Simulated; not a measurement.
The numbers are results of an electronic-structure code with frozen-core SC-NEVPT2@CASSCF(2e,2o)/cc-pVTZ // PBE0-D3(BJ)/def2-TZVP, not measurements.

Input:
```yaml
crystal:
  periodic: [false, false, false]
  atoms:
    - { symbol: F, position_ang: [-1.115311, -0.345241, 0.000005] }
    - { symbol: C, position_ang: [-0.211623, 0.576881, 0.0] }
    - { symbol: Cl, position_ang: [1.326934, -0.23164, -0.000004] }
basis:
  gaussian: { orbitals: cc-pVTZ }
correlation:
  method: sc_nevpt2
  active_space: { window: { electrons: 2, orbitals: 2 } }
```

Output:

```
Functional definition: HF
577 factors; integrals over basis functions are off by at most 7.1e-4 eV
mean field evaluation 1: about -16237.6567 eV, gradient 2.5e1 eV
mean field evaluation 2: about -16237.6634 eV, gradient 2.5e1 eV
mean field evaluation 4: about -16239.0407 eV, gradient 2.8e0 eV
mean field evaluation 8: about -16239.1016 eV, gradient 1.3e-1 eV
mean field -16239.10181991 eV, -596.7759846232 hartree, gradient 2.7e-6 eV, S^2 0.000000; 0 other end points of the search recorded, 0 dependent functions left out; unrestricted orbitals would lower it
reference -16239.10181991 eV, -596.7759846232 hartree; 16, 16 occupied and 78, 78 virtual orbitals, 577 factors
state -16239.69600389 eV, -596.7978204816 hartree
state -16239.69600389 eV, -596.7978204816 hartree; corrected -16254.52382392 eV, -597.3427328169 hartree
Total energy: -16254.52382392 eV, -597.3427328169 hartree
```
